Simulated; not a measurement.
Values are calculated unless marked as measured or tabulated.
Pr50+, configuration [He] 2s2 2p5.

Level of theory: Dirac Kohn-Sham, LDA (Slater exchange, Perdew-Wang correlation), spin-unpolarised, spherical densities, finite nucleus; open shells are shared between the two j in proportion to 2j + 1; Fermi nuclear charge, rms radius 4.8919 fm (a radial shooting solver on a logarithmic mesh with Libxc functionals).

Energy parts (eV):
| part | energy |
|---|---|
| total | -173717.13 |
| kinetic | 190103.42 |
| electron-nucleus | -375453.40 |
| Hartree | 14020.77 |
| exchange-correlation | -2387.92 |

Orbitals (lengths in bohr, moments of r in powers of bohr):
orbital,occ.,eigenvalue (eV),<r^2>,small-component weight
1s1/2,2,-45692.18,0.0007882,4.78e-02
2s1/2,2,-10317.07,0.01184,1.09e-02
2p1/2,1.66667,-10033.86,0.008578,1.09e-02
2p3/2,3.33333,-9522.597,0.009702,1.03e-02

The highest occupied level is 2p3/2 at -9522.6 eV. For comparison, the ionisation energy in NIST's Atomic Spectra Database is 9632 eV (theoretical). In exact Kohn-Sham theory the highest level is minus the ionisation energy, but local and semilocal functionals leave it too shallow, through self-interaction and a potential that decays too fast; potentials with the right tail come closer. Summed over all electrons, <r^2> = 0.07190 bohr^2, which gives a Langevin (diamagnetic) susceptibility term of -0.0569 x 10^-6 cm^3/mol. The density falls to 0.001 e/bohr^3 at r = 0.39 bohr.

Beside tabulated values, note that spin-unpolarised runs miss the spin-polarisation part of the exchange energy of open shells.

The calculation behind this needed 4.6 s (wall time) on one thread (processor not recorded).
